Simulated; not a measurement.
Values are calculated unless marked as measured or tabulated.
Species: Es I. Configuration: [Rn] 5f11 7s2 (the NIST ground configuration).

Code: a radial shooting solver on a logarithmic mesh with Libxc functionals. Model: scalar-relativistic Kohn-Sham, PBE, spin-polarised, spherical densities, point nucleus; open shells are filled with parallel spins first (spin-orbit coupling, left out, can overturn this in heavy ions).

Energy parts (eV):
| part | energy |
|---|---|
| total | -920590.39 |
| kinetic | 1124720.27 |
| electron-nucleus | -2369493.00 |
| Hartree | 338892.43 |
| exchange-correlation | -14710.09 |

Orbitals (lengths in bohr, moments of r in powers of bohr; r(max) is where P^2 peaks):
| orbital | occ. | eigenvalue (eV) | r(max) | <1/r> | <r> |
|---|---|---|---|---|---|
| 1s down | 1 | -139375.9 | 0.007034 | 142.0 | 0.01216 |
| 1s up | 1 | -139375.9 | 0.007034 | 142.0 | 0.01216 |
| 2s up | 1 | -26819.22 | 0.04287 | 33.45 | 0.05104 |
| 2s down | 1 | -26819.21 | 0.04287 | 33.45 | 0.05104 |
| 2p up | 3 | -21600.75 | 0.03757 | 26.56 | 0.04873 |
| 2p down | 3 | -21600.73 | 0.03757 | 26.56 | 0.04873 |
| 3s up | 1 | -6925.544 | 0.1221 | 12.21 | 0.1320 |
| 3s down | 1 | -6925.144 | 0.1221 | 12.21 | 0.1320 |
| 3p up | 3 | -5503.187 | 0.1269 | 10.31 | 0.1382 |
| 3p down | 3 | -5502.758 | 0.1269 | 10.31 | 0.1382 |
| 3d up | 5 | -4418.169 | 0.1042 | 9.473 | 0.1262 |
| 3d down | 5 | -4417.831 | 0.1042 | 9.474 | 0.1262 |
| 4s up | 1 | -1836.962 | 0.2709 | 5.348 | 0.2837 |
| 4s down | 1 | -1836.707 | 0.2709 | 5.347 | 0.2837 |
| 4p up | 3 | -1374.458 | 0.2936 | 4.593 | 0.3093 |
| 4p down | 3 | -1374.250 | 0.2936 | 4.593 | 0.3093 |
| 4d up | 5 | -961.2001 | 0.2961 | 4.144 | 0.3197 |
| 4d down | 5 | -960.9657 | 0.2961 | 4.144 | 0.3197 |
| 4f up | 7 | -540.6493 | 0.2536 | 3.805 | 0.3101 |
| 4f down | 7 | -540.2688 | 0.2536 | 3.805 | 0.3100 |
| 5s up | 1 | -420.1561 | 0.5526 | 2.466 | 0.5775 |
| 5s down | 1 | -418.9558 | 0.5523 | 2.469 | 0.5769 |
| 5p up | 3 | -272.7825 | 0.6191 | 2.093 | 0.6553 |
| 5p down | 3 | -271.2412 | 0.6185 | 2.096 | 0.6546 |
| 5d up | 5 | -132.2698 | 0.6910 | 1.756 | 0.7583 |
| 5d down | 5 | -130.4757 | 0.6901 | 1.759 | 0.7575 |
| 6s up | 1 | -58.8847 | 1.160 | 1.043 | 1.273 |
| 6s down | 1 | -57.3079 | 1.163 | 1.038 | 1.279 |
| 6p up | 3 | -25.0294 | 1.417 | 0.7947 | 1.627 |
| 6p down | 3 | -23.9434 | 1.424 | 0.7859 | 1.644 |
| 5f up | 7 | -5.2978 | 0.8471 | 1.177 | 1.150 |
| 7s up | 1 | -4.0731 | 3.217 | 0.3228 | 3.866 |
| 7s down | 1 | -3.9403 | 3.268 | 0.3174 | 3.927 |
| 5f down | 4 | -3.6102 | 0.8469 | 1.162 | 1.178 |

The highest occupied level is 5f down at -3.610 eV. Spin moment in Bohr magnetons: 3. For comparison, the ionisation energy in NIST's Atomic Spectra Database is 6.368 eV (measured). In exact Kohn-Sham theory the highest level is minus the ionisation energy, but local and semilocal functionals leave it too shallow, through self-interaction and a potential that decays too fast; potentials with the right tail come closer.

Time and hardware: the calculation behind this took 0.39 s on one thread of Arm Neoverse V2. The host was shared with other jobs, which can slow a run.
